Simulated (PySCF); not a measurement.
PySCF was given this input:
```python
from pyscf import gto, scf, dft, solvent

mol = gto.M(
    atom='''
Ge    0.03708706   -0.04229772    0.71659349
Cl    1.00471861    1.32222639   -0.65255028
Cl   -1.07452955   -1.24260715   -0.69633159
''',
    basis='def2-svp',
    verbose=4,
)

mf = dft.RKS(mol)
mf.xc = 'pbe'
mf = mf.PCM()
mf.with_solvent.method = 'IEF-PCM'
mf.with_solvent.eps = 4.7113
mf.with_solvent.r_probe = 0.5
mf.kernel()
```

Q: Predict the HOMO-LUMO gap from PBE/def2-SVP, IEF-PCM(chloroform) in PySCF.

A: 3.25 eV

Q: Predict the number of basis functions from PBE/def2-SVP, IEF-PCM(chloroform).

A: 68

Q: Estimate the HOMO energy that PBE/def2-SVP, IEF-PCM(chloroform) returns for this input.

A: -6.74 eV

Q: Roughly what does it cost on one core?

A: very roughly 12 core-seconds.
